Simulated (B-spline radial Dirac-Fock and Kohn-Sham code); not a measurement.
# Bk⁷³⁺: scattering cross sections and density moments

System: berkelium as Bk⁷³⁺, [Ar] 3d6.

Calculated with a radial B-spline solver, using configuration-average Dirac-Fock orbitals.

- Sum of ⟨r⟩: 2.220 bohr
- Sum of ⟨r²⟩: 0.2937 bohr²
- Sum of ⟨1/r⟩: 657.33 per bohr
- Langevin diamagnetic susceptibility: -0.233 × 10⁻⁶ cm³/mol
- Lamb shielding (α²/3)Σ⟨1/r⟩: 11670 ppm

Coherent scattering is the Thomson cross section weighted by f₀², without anomalous dispersion; incoherent scattering is Klein-Nishina weighted by S. The Lamb formula is the non-relativistic shielding expression. Electron correlation is left out. A dash stands where the photon energy is too low for the impulse approximation behind that column.

| hν (keV) | coherent (b) | incoherent (b) | incoherent per electron (b) |
| --- | --- | --- | --- |
| 2 | 382.3 | – | – |
| 8.0478 | 369.1 | – | – |
| 10 | 361.8 | – | – |
| 17.4793 | 323.7 | – | – |
| 20 | 308.5 | – | – |
| 30 | 246.0 | – | – |
| 100 | 60.58 | 6.621 | 0.276 |
| 1000 | 1.156 | 4.857 | 0.202 |

Incoherent scattering overtakes coherent scattering between 100 and 1000 keV.
